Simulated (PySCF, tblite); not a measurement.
Isomers of C7H9OPS. All values are computed: GFN2-xTB (tblite) harmonic vibrations without scaling, gas phase. The method is semi-empirical: single wavenumbers can be off by several per cent or more. Modes of hydrogen on phosphorus can be 10 to 20 % off. One conformer each.

Electronic energies: PBE0/pcSseg-1 single points on the GFN2-xTB geometries (PySCF, gas phase).

```tsv
SMILES	electronic energy, lowest = 0 (kJ/mol)
C#C[P@](=S)(C(C)=O)C1CC1	164.2
C=CC[P@@H](=O)c1cccs1	0.0
C[C@@H]1C[P@@]1(=S)c1ccco1	24.4
```

Problem. How do GFN2-xTB zero-point energies change the relative energies?

Solution. 
| SMILES | ZPE (kJ/mol) | of it from modes above 1550 cm⁻¹ | electronic (kJ/mol) | with ZPE, lowest = 0 (kJ/mol) | lowest mode (cm⁻¹) | rings |
| --- | --- | --- | --- | --- | --- | --- |
| C=CC[P@@H](=O)c1cccs1 | 363.0 | 171.2 | 0.0 | 0.0 | 32 | 1 |
| C[C@@H]1C[P@@]1(=S)c1ccco1 | 372.5 | 165.6 | 24.4 | 33.9 | 38 | 2 |
| C#C[P@](=S)(C(C)=O)C1CC1 | 360.7 | 189.6 | 164.2 | 161.9 | 21 | 1 |

The zero-point energies span 11.8 kJ/mol, from `C#C[P@](=S)(C(C)=O)C1CC1` to `C[C@@H]1C[P@@]1(=S)c1ccco1`. The order is unchanged.

Problem. And how do the electronic energies of GFN2-xTB itself compare?

Solution. `C=CC[P@@H](=O)c1cccs1` 0.0; `C[C@@H]1C[P@@]1(=S)c1ccco1` 65.9; `C#C[P@](=S)(C(C)=O)C1CC1` 230.3 kJ/mol, lowest = 0. Against the energies above, taken from the same isomer `C=CC[P@@H](=O)c1cccs1`, the largest difference is 66.1 kJ/mol.

Wall times with 19 atoms in the input, where recorded: PBE0/pcSseg-1 NMR shielding in PySCF (3 runs), 60 s to 2.4 min each. They ran on one thread of Arm Neoverse V1 (where recorded). Each time covers all that its run computed. Some hosts were shared, so the times are rough.
